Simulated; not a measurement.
An input meant for cis-ZrF2(amdMe)2 (C8H18F2N4Zr) (charge 0, singlet).

```yaml
crystal:
  periodic: [false, false, false]
  atoms:
    - {symbol: Zr, position_ang: [0.987073, -0.064528, 1.197298]}
    - {symbol: F, position_ang: [0.790782, -0.796713, 2.991410]}
    - {symbol: F, position_ang: [2.809425, 0.605918, 1.296740]}
    - {symbol: N, position_ang: [-1.216074, 0.453492, 1.098535]}
    - {symbol: C, position_ang: [-2.523127, -0.098208, 1.342246]}
    - {symbol: C, position_ang: [-0.998493, 1.748814, 0.837549]}
    - {symbol: C, position_ang: [-2.107791, 2.751227, 0.648058]}
    - {symbol: N, position_ang: [0.310586, 2.038668, 0.786292]}
    - {symbol: C, position_ang: [0.854677, 3.321041, 0.419456]}
    - {symbol: H, position_ang: [-3.003281, 0.308943, 2.264563]}
    - {symbol: H, position_ang: [-2.439967, -1.194882, 1.476300]}
    - {symbol: H, position_ang: [-3.234025, 0.076765, 0.499228]}
    - {symbol: H, position_ang: [-2.591396, 2.966527, 1.625097]}
    - {symbol: H, position_ang: [-2.895937, 2.342535, -0.016154]}
    - {symbol: H, position_ang: [-1.740978, 3.704165, 0.226333]}
    - {symbol: H, position_ang: [1.957836, 3.276463, 0.505289]}
    - {symbol: H, position_ang: [0.507204, 4.148474, 1.081089]}
    - {symbol: H, position_ang: [0.616770, 3.615332, -0.631256]}
    - {symbol: N, position_ang: [0.915969, -2.120983, 0.357039]}
    - {symbol: C, position_ang: [0.827554, -3.488307, 0.805103]}
    - {symbol: C, position_ang: [0.923290, -1.741831, -0.936068]}
    - {symbol: C, position_ang: [0.902132, -2.702357, -2.095847]}
    - {symbol: N, position_ang: [0.977788, -0.415907, -1.061811]}
    - {symbol: C, position_ang: [1.042226, 0.273591, -2.322838]}
    - {symbol: H, position_ang: [-0.108972, -3.996615, 0.472885]}
    - {symbol: H, position_ang: [0.830900, -3.502340, 1.912218]}
    - {symbol: H, position_ang: [1.684283, -4.114624, 0.462655]}
    - {symbol: H, position_ang: [0.356798, -2.275530, -2.959262]}
    - {symbol: H, position_ang: [0.442559, -3.669088, -1.819435]}
    - {symbol: H, position_ang: [1.941202, -2.906573, -2.431297]}
    - {symbol: H, position_ang: [0.981100, 1.365107, -2.144481]}
    - {symbol: H, position_ang: [0.205655, 0.006852, -3.012566]}
    - {symbol: H, position_ang: [1.994234, 0.084552, -2.874377]}
basis:
  gaussian: {orbitals: def2-mTZVP}
magnetization: {spin_polarized: true, initial_magnetization: 1}
hamiltonian: {xc: {name: HSE06}}
correlation: {method: rpa, electrons: all}
scf: {omitted_lower_state_checks: [starts]}
```

```sh
$ dft run in.yaml --threads 2 --pin off --events-out ev --progress --plain --max-ram 22528MiB --backend cuda --devices 0, --max-vram 18GiB
```

It prints (some lines left out):

```
Error: a molecule whose nuclei and cores have a total charge of 124 cannot have a net charge of 0 together with 1 unpaired electrons
```

In this input the number of unpaired electrons doesn't fit the electron count. The input was rejected before any iteration.

The calculation behind this (33 atoms in its input) lasted 0.05 s of wall time on one NVIDIA H100 GPU, with 2 threads of AMD EPYC 7R13. The host and GPU were shared, so the time is rough. The program was a development build.
